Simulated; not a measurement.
Computed with an electronic-structure code on PBE0-D4/def2-TZVP structures; ΔE is electronic, products minus reactants. CCSD(T)/CBS is the MP2 limit (def2-TZVPP, def2-QZVPP) plus CCSD(T) − MP2 in def2-TZVPP, frozen cores. def2 core potentials past Kr. For I outer-core shells are correlated without core-valence functions, which leaves a few kJ/mol of doubt a bond. Each species was taken in one conformer, which may not be the lowest. Close contacts that the SMILES don't draw, and that count in the energies: I···B 2.62 Å in `B[SiH](F)I`.

`C[CH2][AlH][CH2]C` + `B[SiH](F)I` → `C[CH2][AlH][I]` + `B[SiH](F)CC`  (redistribution)

`C[CH2][AlH][CH2]C`:

```xyz
16

C    -0.904   -1.712   -0.654
C     0.449   -1.305   -1.234
Al    1.268    0.392   -0.680
C     0.575    1.621    0.686
C    -0.661    1.229    1.492
H    -0.870   -1.795    0.435
H    -1.245   -2.678   -1.041
H    -1.681   -0.981   -0.889
H     0.400   -1.279   -2.332
H     1.198   -2.084   -1.028
H     2.626    0.812   -1.409
H     0.403    2.579    0.173
H     1.416    1.837    1.361
H    -0.501    0.307    2.057
H    -0.945    2.002    2.214
H    -1.528    1.057    0.849
```

`B[SiH](F)I`:

Z-matrix (Å, degrees):
```
B
I 1 2.621
Si 1 1.942 2 64.9
H 1 1.193 2 102.4 3 -115.8
H 1 1.192 2 103.0 3 116.4
F 3 1.591 1 122.5 2 102.9
H 3 1.478 1 128.2 2 -97.6
```

`C[CH2][AlH][I]`:

Z-matrix (Å, degrees):
```
C
C 1 1.526
H 1 1.093 2 111.6
H 1 1.094 2 111.8 3 120.4
H 1 1.093 2 111.6 3 -119.2
Al 2 1.950 1 117.6 3 59.0
H 2 1.099 1 110.7 3 -178.4
H 2 1.099 1 110.6 3 -63.3
I 6 2.484 2 119.2 1 -1.3
H 6 1.582 2 124.1 1 178.8
```

`B[SiH](F)CC`:

Cartesian coordinates in Å:
```
B -0.186 0.989 -2.377
Si 0.393 0.785 -0.469
F 1.994 0.652 -0.330
C -0.383 -0.703 0.361
C 0.056 -0.885 1.813
H -1.354 1.108 -2.618
H 0.567 1.004 -3.305
H 0.016 2.022 0.282
H -1.471 -0.580 0.297
H -0.145 -1.598 -0.224
H -0.409 -1.766 2.263
H 1.139 -1.009 1.887
H -0.216 -0.019 2.421
```

| species | SCS-MP2/def2-QZVPP energy (Eh) |
| --- | --- |
| `C[CH2][AlH][CH2]C` | -400.73019 |
| `B[SiH](F)I` | -712.72053 |
| `C[CH2][AlH][I]` | -618.98110 |
| `B[SiH](F)CC` | -494.50229 |

Question: Work out ΔE.

Answer: ΔE = (-618.98110) + (-494.50229) − (-400.73019) − (-712.72053) = -0.03267 Eh = -85.8 kJ/mol. CCSD(T)/CBS gives -79.8 kJ/mol.

Largest T1 diagnostic among the species: 0.012.

In def2-TZVPP, CCSD(T) changes the Hartree–Fock value by +47.6 kJ/mol (the triples alone add +8.7 kJ/mol) and MP2 changes it by +51.6 kJ/mol. From PBE to PBE0 (25 % exact exchange), in def2-TZVPP and without D4, ΔE moves by −14.1 kJ/mol. The D4 term adds +3.8 kJ/mol with B3LYP and +1.8 kJ/mol with PBE0; it sums over pairs of atoms, weighted by their polarisabilities, and B3LYP, whose exchange is more repulsive, gets the larger term.

B3LYP here is the variant with VWN-RPA as its local correlation; programs differ in this.

Wall times of runs on species here (7 to 16 atoms): PBE0-D4/def2-TZVPP single point (4 runs), 2.7 to 4.6 s each; MP2/def2-QZVPP single point (4 runs), 20 to 42 s each; PBE0-D4/def2-TZVP relaxation (4 runs), 20 to 45 s each; CCSD(T)/def2-TZVPP single point (4 runs), 2.3 to 17 min each; PBE0-D4/def2-TZVP vibrational analysis (2 runs), 2.3 to 5 min each. They ran on 2 to 4 threads of Arm Neoverse V1 or Arm Neoverse V2. The hosts were shared with other jobs. The program was a development build.
